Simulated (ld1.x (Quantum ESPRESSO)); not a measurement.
**Scattering properties, ultrasoft potential for uranium**

* Element: U
* Generator: ld1.x (Quantum ESPRESSO) 7.5
* Type: ultrasoft
* Functional: PBE
* Relativity: scalar-relativistic
* Frozen core: [Xe] 4f14 5d10
* Valence charge: 14
* Reference configuration: 5f3 6s2 6p6 6d1 7s2 7p0
* Partial waves: 6s (bound): rcut 1.85, rcutus 1.95 bohr; 7s (bound): rcut 1.85, rcutus 1.95 bohr; 6p (bound): rcut 2.50, rcutus 2.90 bohr; 7p (bound, empty): rcut 2.50, rcutus 2.90 bohr; 6d (bound): rcut 3.90, rcutus 4.20 bohr; 6d channel at 0.75 Ry: rcut 3.90, rcutus 4.20 bohr; 5f (bound): rcut 1.25, rcutus 1.40 bohr; 5f channel at 4.55 Ry: rcut 1.25, rcutus 1.40 bohr
* Local potential: all-electron potential smoothed inside 3.95 bohr (lloc = -1)
* Core correction: a·sin(br)/r model core inside 0.80 bohr
* Augmentation charge: PSQ, radius 0.95 bohr

The phase is arctan(r·u′/u) with u = r·R(r), unwrapped; energies in Ry, scanned from -6 to 5 Ry. A pole is an energy at which the radial function vanishes at the test radius. The pseudo phase is shifted by a multiple of π to meet the all-electron one at the reference energy, and phase errors are pseudo minus all-electron; the curves can meet again beyond the range given. Levels narrower than the energy grid can be missing from the lists of poles. n/a: not evaluated, since a narrow level or a reset projector energy made the automatic matching unsafe.

| channel | radius (bohr) | reference energy (Ry) | poles, all-electron | poles, pseudo | unbroken range about the reference energy with phases within 0.05 rad | phase error 1 Ry above the reference energy (rad) |
| --- | --- | --- | --- | --- | --- | --- |
| s | 4.52 | -0.31 | 0.16, 3.10 | 0.16, 3.04 | below 4.2 | +0.000 |
| p | 4.52 | -0.08 | 0.91, 4.17 | 0.92, 4.19 | n/a | n/a |
| d | 4.52 | -0.17 | 0.01, 2.20 | 0.01, 2.04 | below 2.4 | -0.001 |
| f | 4.52 | -0.25 | -0.23, 1.56, 4.25 | -0.23, 1.65, 4.25 | below 0.4 | +0.178 |

Phases in the p channel:

```csv
E (Ry),all-electron,pseudo
-6.00,1.478,1.478
-5.74,1.476,1.476
-5.48,1.474,1.474
-5.22,1.471,1.471
-4.96,1.468,1.468
-4.70,1.465,1.465
-4.44,1.462,1.462
-4.18,1.458,1.458
-3.92,1.454,1.454
-3.66,1.450,1.450
-3.40,1.444,1.444
-3.14,1.439,1.439
-2.88,1.432,1.432
-2.62,1.424,1.424
-2.36,1.414,1.414
-2.10,1.400,1.400
-1.84,1.372,1.372
-1.58,-1.743,-1.743
-1.32,-1.779,-1.779
-1.06,-1.814,-1.814
-0.80,-1.865,-1.865
-0.54,-1.957,-1.957
-0.28,-2.185,-2.185
-0.02,-3.116,-3.116
0.24,-4.269,-4.269
0.50,-4.555,-4.555
0.76,-4.669,-4.668
1.02,-4.738,-4.737
1.28,-4.794,-4.793
1.54,-4.856,-4.854
1.80,-4.947,-4.941
2.06,-5.144,-5.126
2.32,-5.957,-5.851
2.58,-7.288,-7.240
2.84,-7.597,-7.582
3.10,-7.706,-7.699
3.36,-7.763,-7.759
3.62,-7.800,-7.797
3.88,-7.828,-7.826
4.14,-7.851,-7.850
4.40,-7.872,-7.871
4.66,-7.893,-7.893
4.92,-7.916,-7.918
```

The run behind this took 1.7 s on one thread (processor not recorded).
